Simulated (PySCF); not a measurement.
Cost against size for one kind of job: GIAO PBE0/pcSseg-1 NMR shielding, non-relativistic, gas phase in PySCF 2.14.0, density-fitted response routines; work: shieldings, ring-centre shieldings, charges and field gradients. Hardware: one thread of an Arm Neoverse N1 (shared host). Other jobs ran on the host; a repeat could differ by tens of per cent or more. Peak memory is the resident size of the whole Python process, interpreter and libraries included.

```tsv
species (SMILES)	atoms	electrons	basis functions	SCF cycles	wall time	peak memory
Fc1cs[c+](F)[se]1	8	86	155	12	30 s	0.68 GiB
N#CC[C@]1(F)C=C[SiH2]1	14	66	173	14	40 s	0.79 GiB
N#C[C@H]1C/C(=C\F)[SiH2]1	14	66	173	14	39 s	0.82 GiB
F[SiH2]c1cccnc1	14	66	173	14	?	?
N#CC1=CC[Si@H](F)C1	14	66	173	14	42 s	0.78 GiB
C=C1B(C)BC=C1C	18	56	186	14	54 s	0.83 GiB
C#C[C@@]1(C=C)[SiH2][C@@H]1C	18	66	193	14	?	?
C=C[C@@H]1CS[C@@H]1OC	18	70	193	14	?	?
```

Task: Estimate the withheld figures.

Result: `F[SiH2]c1cccnc1`: 39 s, 0.77 GiB; `C#C[C@@]1(C=C)[SiH2][C@@H]1C`: 57 s, 0.86 GiB; `C=C[C@@H]1CS[C@@H]1OC`: 55 s, 0.86 GiB.
